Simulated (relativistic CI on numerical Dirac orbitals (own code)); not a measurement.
## What each ingredient does to the levels of Md XCI

Base calculation: Dirac-Coulomb-Breit CI, separate exchange-only KLI orbitals for each configuration, model QED, unscaled Slater integrals.

Configuration list (outside the closed core [Ne]): 3s, 3p, 3d, 4s, 4p, 4d, 4f, 5s, 5p, 5d, 5f, 5g, 6s, 6p, 6d. Levels of other configurations are missing.

The lowest level and the first level of each name with at least 55 % of one term (blank where a level has no safe partner in the second run):

```tsv
Level	Base (eV)	Shift (eV)
3s 2S_1/2	0.0	0.0
3p 2P°_1/2	268.1	0.0
3p 2P°_3/2	2012.5	0.0
3d 2D_3/2	2286.8	-0.1
3d 2D_5/2	2638.1	-0.1
4s 2S_1/2	7147.1	+0.3
4p 2P°_1/2	7255.8	+0.3
4p 2P°_3/2	7968.7	+0.3
4d 2D_3/2	8072.3	+0.4
4d 2D_5/2	8224.2	+0.4
4f 2F°_5/2	8273.6	+0.7
4f 2F°_7/2	8340.7	+0.7
5s 2S_1/2	10287.3	+0.6
5p 2P°_1/2	10341.1	+0.6
5p 2P°_3/2	10697.9	+0.6
5d 2D_3/2	10748.4	+0.6
5d 2D_5/2	10826.6	+0.6
5f 2F°_5/2	10851.4	+0.6
5f 2F°_7/2	10886.0	+0.6
5g 2G_7/2	10889.2	+0.6
5g 2G_9/2	10909.5	+0.6
6s 2S_1/2	11934.1	+0.8
```

At this charge energies of transitions that change n are usually good to better than 1 %, and those within a shell (Δn = 0) to a few per cent.

Q: One thing was changed in a second run, which moved the levels as shown. Which?
A. Breit term removed
B. QED terms removed
C. configuration mixing switched off
D. one mean potential for all configurations
E. P86 correlation estimate

A: E. P86 correlation estimate. A correlation estimate moves all levels of a configuration together before mixing; mixed levels move by a weighted share.

Two timed runs behind this needed 0.54 s of wall time each, on one thread (processor not recorded).
